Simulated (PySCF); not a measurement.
Telling isomers of C$_{6}$H$_{7}$P$_{3}$ apart by NMR

All values are calculated (PySCF 2.14.0 with density-fitted response routines): coordinates at the GFN2-xTB level, shieldings: GIAO PBE0/pcSseg-1. A single conformation, no relativistic terms, rapidly exchanging positions averaged, no solvent.

References, each an isolated molecule treated in the same way: TMS for ¹H (σ = 31.72 ppm), ¹³C (σ = 186.93 ppm). Splittings of carbon signals by F and P are missing where no couplings were computed. Where no couplings were computed, multiplicities follow the n + 1 count of equivalent neighbours, and m marks all less simple cases (inequivalent or close neighbours, rings, F or P nearby). Shifts are as computed. Against solution values, carbons near 30 ppm lie about +3 ppm off and those near 130 ppm about +5 ppm. Of 1211 compounds with measured shifts, 218 miss one by over three times the rms of a fit or turn the order of signals round; such compounds aren't used in these exercises.

(1) Tabulate the signals of `c1pcpc(C2CC2)p1`, `c1ccc(-p2[pH][pH]2)cc1`, `C=Cc1pcpc(C)p1` and their relative energies.

(2) What is the quickest way to tell c1pcpc(C2CC2)p1 from c1ccc(-p2[pH][pH]2)cc1?

(3) What is the quickest way to tell c1ccc(-p2[pH][pH]2)cc1 from C=Cc1pcpc(C)p1?

(4) What is the quickest way to tell c1pcpc(C2CC2)p1 from C=Cc1pcpc(C)p1?

## Answers

(1) 
```json
{"SMILES": "c1pcpc(C2CC2)p1", "carbon types": "1×C 3×CH 2×CH2", "δC": "223.5, 187.6, 31.7, 29.0", "δH": "10.88 (m, 2H), 2.93 (m, 1H), 1.81 (m, 2H), 1.42 (m, 2H)", "E rel. (kcal/mol)": "47.2"}
{"SMILES": "c1ccc(-p2[pH][pH]2)cc1", "carbon types": "1×C 5×CH", "δC": "144.1, 141.6, 134.1, 133.2", "δH": "7.84 (m, 2H), 7.45 (m, 1H), 7.43 (m, 2H), 0.91 (m, 2H)", "E rel. (kcal/mol)": "0.0"}
{"SMILES": "C=Cc1pcpc(C)p1", "carbon types": "2×C 2×CH 1×CH2 1×CH3", "δC": "214.7, 208.4, 189.2, 151.3, 119.9, 31.7", "δH": "10.95 (m, 1H), 7.85 (m, 1H), 7.67 (m, 1H), 5.73 (m, 1H), 3.44 (m, 3H)", "E rel. (kcal/mol)": "44.4"}
```

Energies are electronic energies at PBE0/pcSseg-1 on these geometries, without zero-point or thermal terms, each for the one conformer computed, which needn't be the lowest.

(2) Both give the same number of carbon signals, but DEPT or the intensities differ. The first has a substituted aromatic carbon (C) at 223.5 ppm, the second a substituted aromatic carbon (C) at 144.1 ppm. In the proton spectra the most deshielded non-exchanging signals are 10.88 (m, 2H) and 7.84 (m, 2H).

(3) Count the carbon signals: 4 against 6. The first has a substituted aromatic carbon (C) at 144.1 ppm, the second a substituted aromatic carbon (C) at 214.7 ppm. In the proton spectra the most deshielded non-exchanging signals are 7.84 (m, 2H) and 10.95 (m, 1H).

(4) Count the carbon signals: 4 against 6. The first has a three-membered-ring carbon (CH) at 31.7 ppm, the second a terminal =CH2 carbon at 119.9 ppm. Their most deshielded carbons lie at 223.5 and 214.7 ppm.

Cost: 3 timed runs behind this (PBE0/pcSseg-1 NMR shielding; inputs of 16 atoms) took 50 s to 1.8 min of wall time each, on one thread of Arm Neoverse V1 or Intel Xeon Platinum 8488C (where recorded). Some hosts were shared with other jobs.
